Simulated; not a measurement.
Reaction (ligand exchange at a B–S bond): `COB(S)S` + NH₃ → `COB(N)S` + H₂S

Program: an electronic-structure code. Geometries: PBE0-D4/def2-TZVP. ΔE: electronic, gas phase. CCSD(T)/CBS adds triple-zeta CCSD(T) − MP2 to the extrapolated MP2 energy (def2 sets, frozen cores). This one scheme is used for every species. DFT in def2-TZVPP. Each species was taken in one conformer, which may not be the lowest.

```tsv
level	ΔE (kJ/mol)
ωB97M-V	-31.3
CCSD(T)/def2-TZVPP	-27.7
MP2/def2-QZVPP	-22.9
CCSD/CBS(def2)	-30.3
```

(1) What does CCSD(T)/CBS give? (Estimate.)

Largest T1 diagnostic among the species: 0.013.

Results:

(1) The program gave: -26.4 kJ/mol. The listed levels differ from it by -4.9, -1.3, 3.5, -3.9 kJ/mol.

In def2-TZVPP, CCSD(T) changes the Hartree–Fock value by +15.1 kJ/mol (the triples alone add +3.9 kJ/mol) and MP2 changes it by +19.4 kJ/mol. The D4 term adds +3.4 kJ/mol with B3LYP and +1.7 kJ/mol with PBE0; it sums over pairs of atoms, weighted by their polarisabilities, and B3LYP, whose exchange is more repulsive, gets the larger term.

B3LYP here is the variant with VWN-RPA as its local correlation; programs differ in this.

CCSD(T)/CBS has its own doubt, a few kJ/mol and more with outer-core shells, so smaller differences from it don't rank the levels.

Wall times of runs on species here (3 to 11 atoms): B97M-V/def2-TZVPP single point (3 runs), 0.55 to 9.5 s each on 2 to 4 threads; PBE0-D4/def2-TZVP relaxation (4 runs), 0.6 to 54 s each on 2 to 4 threads, plus one NVIDIA H100 GPU for one of the runs. They ran on AMD EPYC 7R13 or Arm Neoverse V1 (where recorded). Some hosts and some GPUs were shared, so the times are rough. The program was a development build.
